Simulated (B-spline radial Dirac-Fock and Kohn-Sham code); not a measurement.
# Core-level shifts of americium with charge state

Level of theory: relaxed Dirac-Fock hole states (ΔSCF) with Breit and QED corrections and a finite nucleus; a radial finite-basis atomic code. Each ion is free and in its tabulated ground configuration. Electron correlation is not included.

Reference: Am⁶⁵⁺, [Ar] 3d10 4s2, with K (1s) 129235.3 eV, L1 (2s) 27979.4 eV, L2 (2p1/2) 27136.0 eV, L3 (2p3/2) 22670.9 eV, M3 (3p3/2) 8596.7 eV. Shifts from it, in eV (a dash: the subshell is empty, belongs to an open shell averaged over j, or its hole state is left out as unreliable):

| ion | configuration | K (1s) | L1 (2s) | L2 (2p1/2) | L3 (2p3/2) | M3 (3p3/2) |
| --- | --- | --- | --- | --- | --- | --- |
| Am⁶⁶⁺ | [Ar] 3d10 4s1 | +132.2 | +117.5 | +123.9 | +121.2 | +105.3 |
| Am⁶⁷⁺ | [Ar] 3d10 | +271.2 | +239.8 | +248.6 | +243.3 | +211.3 |
| Am⁶⁸⁺ | [Ar] 3d9 | ? | ? | ? | ? | ? |
| Am⁶⁹⁺ | [Ar] 3d8 | +734.1 | +686.8 | +702.1 | +688.8 | +537.1 |
| Am⁷⁰⁺ | [Ar] 3d7 | +969.3 | +913.6 | +932.3 | +914.7 | +702.0 |
| Am⁷¹⁺ | [Ar] 3d6 | +1207.1 | +1142.5 | +1164.8 | +1142.8 | +868.2 |
| Am⁷²⁺ | [Ar] 3d5 | +1447.3 | +1373.6 | +1399.6 | +1373.1 | +1035.6 |

Question: Give the missing shifts for Am⁶⁸⁺.

Answer: K (1s) +501.4, L1 (2s) +462.2, L2 (2p1/2) +474.2, L3 (2p3/2) +465.0, M3 (3p3/2) +373.6 (eV).

Values without a named source are computed, but for edge energies of neutral atoms, which are taken from tables.
